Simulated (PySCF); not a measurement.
# Predicted spectroscopic data

[PySCF 2.14: coordinates at the GFN2-xTB level; NMR shieldings at PBE0/pcSseg-1/GIAO; in vacuum; non-relativistic; one conformer; one averaged value for each set of equivalent atoms]

δ = σ(ref) − σ, references computed at the same level: ¹H (31.72 ppm), ¹³C (186.93 ppm) vs TMS. Splittings of carbon signals by F and P are missing where no couplings were computed. Where no couplings were computed, multiplicities follow the n + 1 count of equivalent neighbours, and m marks all less simple cases (inequivalent or close neighbours, rings, F or P nearby). Shifts are as computed. Against solution values, carbons near 30 ppm lie about +3 ppm off and those near 130 ppm about +5 ppm. Of 1211 compounds with measured shifts, 218 miss one by over three times the rms of a fit or turn the order of signals round; such compounds aren't used in these exercises.

**1.** `InChI=1S/C6H13PSi/c1-5(8)7-6-3-2-4-6/h6H,2-4H2,1,8H3`. ¹H NMR (600 MHz, computed): δ 4.27 (m, 3H), 3.20 (m, 1H), 2.69 (m, 3H), 2.44 (m, 2H), 2.21 (m, 2H), 2.21 (m, 1H), 2.05 (m, 1H). ¹³C{¹H} NMR (computed): δ 212.2, 38.9, 33.9, 27.9, 19.5.

**2.** `O=CC1=CCC1`, C5H6O. ¹H NMR (600 MHz, computed): δ 9.91 (s, 1H), 7.02 (t, 1H), 2.76 (m, 2H), 2.60 (m, 2H). ¹³C{¹H} NMR (computed): δ 189.5 (CH), 160.3 (CH), 155.6 (C), 29.9 (CH2), 29.2 (CH2).

**3.** SMILES CC1=C2[SiH2]O[SiH2][C@H]2CC1, C6H12OSi2. ¹H NMR (600 MHz, computed): δ 5.45 (m, 1H), 5.34 (m, 1H), 5.27 (m, 1H), 4.86 (m, 1H), 2.84 (m, 1H), 2.83 (m, 1H), 2.45 (m, 1H), 2.04 (m, 1H), 2.00 (s, 3H), 1.81 (m, 1H). ¹³C{¹H} NMR (computed): δ 161.9, 143.8, 48.0, 44.5, 32.0, 22.0.

Timing: 3 timed runs behind this (PBE0/pcSseg-1 NMR shielding; inputs of 12 to 21 atoms) took 26 s to 2.6 min of wall time each, on one thread of Intel Xeon at 2.5 GHz (where recorded). Some hosts were shared with other jobs.
